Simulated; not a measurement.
Results of a calculation; reference values are marked as such.
All-electron atom: the gallium ion Ga+ in [Ne] 3s2 3p5 3d10 4s2 4f1 (not the ground configuration). Code: a radial shooting solver on a logarithmic mesh with Libxc functionals. Model: scalar-relativistic Kohn-Sham, MS2 meta-GGA, spin-polarised, spherical densities, finite nucleus; open shells are filled with parallel spins first; meta-GGA in the generalised Kohn-Sham scheme; Fermi nuclear charge, rms radius 3.9973 fm.

X-ray form factor f0, the Fourier transform of the density (f0(0) = 30):

| sin(theta)/lambda (1/angstrom) | f0 (electrons) |
|---|---|
| 0.05 | 28.799 |
| 0.1 | 27.576 |
| 0.15 | 26.177 |
| 0.2 | 24.514 |
| 0.25 | 22.801 |
| 0.3 | 21.128 |
| 0.4 | 18.025 |
| 0.5 | 15.302 |
| 0.6 | 12.998 |
| 0.8 | 9.681 |
| 1 | 7.754 |
| 1.25 | 6.439 |
| 1.5 | 5.601 |
| 2 | 4.219 |

Run time: the run behind this needed 0.18 s on one thread (processor not recorded).
